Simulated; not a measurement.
Species: Tl2+. Configuration: [Kr] 4d10 4f14 5s2 5p5 5d10 6s1 7s1 (not the ground configuration).

All-electron calculation, Dirac Kohn-Sham, PBE, spin-unpolarised, spherical densities, point nucleus; open shells fill j = l - 1/2 first. Program: a radial shooting solver on a logarithmic mesh with Libxc functionals.

Energy parts (eV):
total: -551978.35
kinetic: 639913.54
electron-nucleus: -1392843.42
Hartree: 211314.59
exchange-correlation: -10363.05

Orbitals (lengths in bohr, moments of r in powers of bohr; r(90%) holds 90 % of the orbital's charge):
| orbital | occ. | eigenvalue (eV) | <r^4> | r(90%) |
|---|---|---|---|---|
| 1s1/2 | 2 | -85521.73 | 3.753e-07 | 0.0299 |
| 2s1/2 | 2 | -15238.59 | 0.00005410 | 0.107 |
| 2p1/2 | 2 | -14626.28 | 0.00003200 | 0.0934 |
| 2p3/2 | 4 | -12560.18 | 0.00005093 | 0.105 |
| 3s1/2 | 2 | -3659.833 | 0.001958 | 0.261 |
| 3p1/2 | 2 | -3384.298 | 0.001701 | 0.252 |
| 3p3/2 | 4 | -2924.956 | 0.002394 | 0.275 |
| 3d3/2 | 4 | -2471.465 | 0.001576 | 0.248 |
| 3d5/2 | 6 | -2373.395 | 0.001745 | 0.254 |
| 4s1/2 | 2 | -840.2206 | 0.04325 | 0.562 |
| 4p1/2 | 2 | -721.5924 | 0.04583 | 0.571 |
| 4p3/2 | 4 | -609.9035 | 0.06365 | 0.619 |
| 4d3/2 | 4 | -416.6241 | 0.07429 | 0.646 |
| 4d5/2 | 6 | -395.7857 | 0.08195 | 0.662 |
| 4f5/2 | 6 | -146.2735 | 0.1319 | 0.739 |
| 4f7/2 | 8 | -141.6657 | 0.1394 | 0.749 |
| 5s1/2 | 2 | -159.6466 | 1.054 | 1.25 |
| 5p1/2 | 2 | -119.6196 | 1.437 | 1.35 |
| 5p3/2 | 3 | -99.0005 | 2.086 | 1.48 |
| 5d3/2 | 4 | -43.6750 | 5.974 | 1.93 |
| 5d5/2 | 6 | -41.2200 | 6.813 | 1.99 |
| 6s1/2 | 1 | -30.8864 | 39.32 | 3.08 |
| 7s1/2 | 1 | -11.3105 | 884.9 | 6.69 |

The highest occupied level is 7s1/2 at -11.311 eV. Summed over all electrons, <r^2> = 65.73 bohr^2, which gives a Langevin (diamagnetic) susceptibility term of -52.1 x 10^-6 cm^3/mol. The density falls to 0.001 e/bohr^3 at r = 4.95 bohr.

Timing: the calculation behind this took 0.25 s of wall time on one thread (processor not recorded).
